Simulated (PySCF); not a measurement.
## Does the structure fit the spectrum?

A compound C4H10O2Si2 gives the data below (simulated from a calculation) and was assigned the structure `O=CO/C(=C\[SiH3])C[SiH3]`.

13C{1H} NMR (computed): δ 162.3 (C), 141.8 (C), 62.1 (CH3), 17.3 (CH3).

1H NMR (600 MHz, computed): δ 5.31 (m, 2H), 4.67 (m, 2H), 3.95 (s, 3H), 1.94 (s, 3H).

Non-relativistic, no solvent, one computed conformer, one averaged value for each set of equivalent atoms. Geometry: GFN2-xTB; σ from GIAO-PBE0/pcSseg-1; PySCF.

δ = σ(ref) − σ, references computed at the same level: TMS for 1H and 13C.

Q: Compare with the shifts computed for the proposed structure, pairing carbons in order of shift.

A: Mapped SMILES: `[O:1]=[CH:2][O:3]/[C:4](=[CH:5]\[SiH3:6])[CH2:7][SiH3:8]` (H(Xn): hydrogen on atom n).

```csv
atom,computed for proposal,given list,difference
C4,168.1,162.3,+5.8
C2,165.0,141.8,+23.2
C5,111.8,62.1,+49.7
C7,24.6,17.3,+7.3
```

The rms difference is 27.8 ppm and the largest +49.7 ppm at C5 (β carbon of an enol-ether or enamine type C=C). The carbon types in order of shift don't match either: C, CH, CH, CH2 for the proposal against C, C, CH3, CH3 in the data. The proposal doesn't fit.

Q: Which isomer fits?

A: SMILES COC1=C(C)O[SiH2][SiH2]1.

Carbon types of the structure: 2 × C, 2 × CH3, leaving 4 H on heteroatoms. δC 162.3, 141.8: alkene carbon bearing oxygen; an sp2 carbon further deshielded by the attached heteroatom. δC 62.1: methyl carbon bonded to O; pulled downfield by the heteroatom. δC 17.3: allylic methyl carbon; aliphatic region, no heteroatom directly attached. δH 3.95: hydrogen on a methyl carbon bonded to O; its carbon carries O, hence the downfield position.

Other isomers checked: CC(=O)[C@@H]1[SiH2][C@H]1O[SiH3] (rms 47.8 ppm); C#CCCO[SiH2]O[SiH3] (rms 49.1 ppm).

The data come from this structure; uniqueness wasn't tested.

Shifts are as computed. Against solution values, carbons near 30 ppm lie about +3 ppm off and those near 130 ppm about +5 ppm. Of 1309 compounds with measured shifts, 239 miss one by over three times the rms of a fit or turn the order of signals round; such compounds aren't used in these exercises. Multiplicities follow the n + 1 count of equivalent neighbours, as no J values were calculated; m marks all less simple cases, F and P coupling included.

Run times: 4 timed runs behind this (PBE0/pcSseg-1 NMR shielding; inputs of 18 atoms) took 33 to 83 s of wall time each, on one thread of Arm Neoverse N1 or Arm Neoverse V1. The hosts were shared with other jobs.
